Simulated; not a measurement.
Reactions of H6O2SiSn, SMILES `O[SiH2][O][SnH3]`.

Computed with an electronic-structure code on PBE0-D4/def2-TZVP structures; ΔE is electronic, products minus reactants. CCSD(T)/CBS adds triple-zeta CCSD(T) − MP2 to the extrapolated MP2 energy (def2 sets, frozen cores). This one scheme is used for every species. Double bonds are as drawn, so ΔE can hold a change between cis and trans. Functionals use def2-TZVPP. Elements past krypton have def2 core potentials. For Sn outer-core shells are correlated without core-valence functions, which leaves a few kJ/mol of doubt a bond. One conformer a species, not always the lowest.

| reaction | PBE-D4 (kJ/mol) | B2PLYP (kJ/mol) | PBE0-D4 (kJ/mol) | CCSD(T)/CBS(def2) (kJ/mol) |
| --- | --- | --- | --- | --- |
| `O[SiH2][O][SnH3]` + `N[SiH2]F` → `O[SiH2]N[SiH2]F` + `[OH][SnH3]` | 52 | 62 | 55 | 60 |
| `O[SiH2][O][SnH3]` + `O/C=C\Cl` → `O[SiH2]/C(O)=C\Cl` + `[OH][SnH3]` | 127 | 147 | 134 | 144 |
| `O[SiH2][O][SnH3]` + H–F → `[F][SnH3]` + `O[SiH2]O` | -24 | -24 | -20 | -12 |
| `O[SiH2][O][SnH3]` + H₂O → `[OH][SnH3]` + `O[SiH2]O` | 17 | 18 | 21 | 26 |
| `O[SiH2][O][SnH3]` + `NBO` → `OBN[SiH2]O` + `[OH][SnH3]` | 71 | 81 | 75 | 79 |
| `O[SiH2][O][SnH3]` + CH₃SH → `C[S][SnH3]` + `O[SiH2]O` | -28 | -17 | -28 | -19 |
| `O[SiH2][O][SnH3]` → `O[SiH]` + `[OH][SnH3]` | 298 | 312 | 318 | 320 |
| `O[SiH2][O][SnH3]` + NH₃ → `N[SiH2][O][SnH3]` + H₂O | 42 | 50 | 43 | 44 |
| `O[SiH2][O][SnH3]` + `FCS` → `FC[S][SnH3]` + `O[SiH2]O` | -29 | -19 | -30 | -22 |

Largest T1 diagnostic: 0.016, for `O[SiH]`.

Wall-clock times of runs on species here (2 to 11 atoms): PBE-D4/def2-TZVPP single point (19 runs), 0.2 to 3.8 s each; PBE0-D4/def2-TZVP vibrational analysis (16 runs), 0.8 s to 2.9 min each. They ran on 2 to 4 threads of various AMD EPYC, Arm Neoverse and Intel Xeon processors (where recorded). Some hosts were shared with other jobs. The program was a development build.
